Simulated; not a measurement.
`B[S][AlH2]` + `CC1=CS1` → `BC1=C(C)S1` + `[AlH2][SH]`  (formal exchange of groups at a B–S bond)

Isolated molecules relaxed with PBE0-D4/def2-TZVP; ΔE leaves out vibrations. CCSD(T)/CBS adds triple-zeta CCSD(T) − MP2 to the extrapolated MP2 energy (def2 sets, frozen cores). This one scheme is used for every species. DFT in def2-TZVPP.

`B[S][AlH2]`:

```xyz
7

B     1.385   -0.371    0.573
S    -0.278   -0.560    1.198
Al   -1.399    0.328   -0.480
H     1.599    0.127   -0.491
H     2.275   -0.765    1.264
H    -0.610    0.878   -1.731
H    -2.972    0.364   -0.333
```

`CC1=CS1`:

```xyz
8

C    -0.607   -0.913    0.248
C     0.140    0.268   -0.169
C     0.951    1.236   -0.003
S     0.300    1.261   -1.715
H    -1.680   -0.737    0.136
H    -0.390   -1.161    1.289
H    -0.346   -1.765   -0.386
H     1.631    1.811    0.600
```

`BC1=C(C)S1`:

```xyz
10

B    -1.278   -0.332   -1.738
C    -0.631   -0.538   -0.421
C     0.162   -0.268    0.582
C     1.147    0.664    1.132
S    -0.568   -1.749    1.100
H    -0.948    0.650   -2.339
H    -2.081   -1.090   -2.184
H     2.081    0.129    1.324
H     1.328    1.495    0.451
H     0.789    1.040    2.093
```

`[AlH2][SH]`:

Cartesian coordinates in Å:
```
Al 0.552 0.313 -0.148
S -0.787 -1.400 0.019
H 1.984 0.034 -0.750
H 0.041 1.730 0.333
H -1.789 -0.677 0.547
```

| level | ΔE (kJ/mol) | difference from CCSD(T)/CBS |
| --- | --- | --- |
| PBE-D4 | -15.0 | -25.2 |
| revPBE-D4 | -14.8 | -25.0 |
| B97M-V | -16.5 | -26.7 |
| CAM-B3LYP-D4 | 0.8 | -9.4 |
| PBE | -14.8 | -25.0 |
| BLYP | -20.2 | -30.4 |
| PBE0 | -1.7 | -11.9 |
| r2SCANh | -9.7 | -19.9 |
| BHLYP | 1.9 | -8.3 |
| LC-ωPBE | 18.2 | 8.0 |
| RPA@PBE/def2-TZVPP | 2.0 | -8.2 |
| HF/def2-SVP | 13.5 | 3.3 |
| HF/def2-TZVPP | 11.5 | 1.3 |
| MP2/def2-TZVPP | 10.2 | 0.0 |
| SCS-MP2/def2-QZVPP | 13.8 | 3.6 |
| MP2/CBS(def2) | 12.7 | 2.5 |
| CCSD(T)/CBS | 10.2 | 0 |

Problem. What do rigid-rotor, harmonic-oscillator terms from PBE0-D4/def2-TZVP frequencies (298.15 K, 1 bar) make of the CCSD(T)/CBS value? (An estimate is asked.)

Solution. The calculation gave: ΔZPE = -5.9 kJ/mol, ΔH = +4.7 kJ/mol, ΔS = -2 J/(mol·K), ΔG = +5.3 kJ/mol.

Largest T1 diagnostic among the species: 0.018.

From BLYP to BHLYP (50 % exact exchange), in def2-TZVPP and without D4, ΔE moves by +22.1 kJ/mol. Leaving LDA and LC-ωPBE aside and taking each functional with its dispersion term where it has one, the values, not all of them listed here, spread over 31.6 kJ/mol, from BLYP-D4 to ωB97X-V.

CCSD(T)/CBS has its own doubt, a few kJ/mol and more with outer-core shells, so smaller differences from it don't rank the levels.

Wall times of runs on species here (5 to 10 atoms): CCSD(T)/def2-SVP single point (4 runs), 0.5 to 8 s each; PBE-D4/def2-TZVPP single point (4 runs), 1.6 to 4.7 s each; CAM-B3LYP-D4/def2-TZVPP single point (4 runs), 2 to 6 s each; wB97X-V/def2-TZVPP single point (4 runs), 5.5 to 14 s each; PBE0-D4/def2-TZVP relaxation (4 runs), 9 s to 2.3 min each; PBE0-D4/def2-TZVP vibrational analysis (4 runs), 32 s to 3.8 min each. They ran on 2 threads of Arm Neoverse V1 or Arm Neoverse V2 (where recorded). Some hosts were shared with other jobs. The program was a development build.
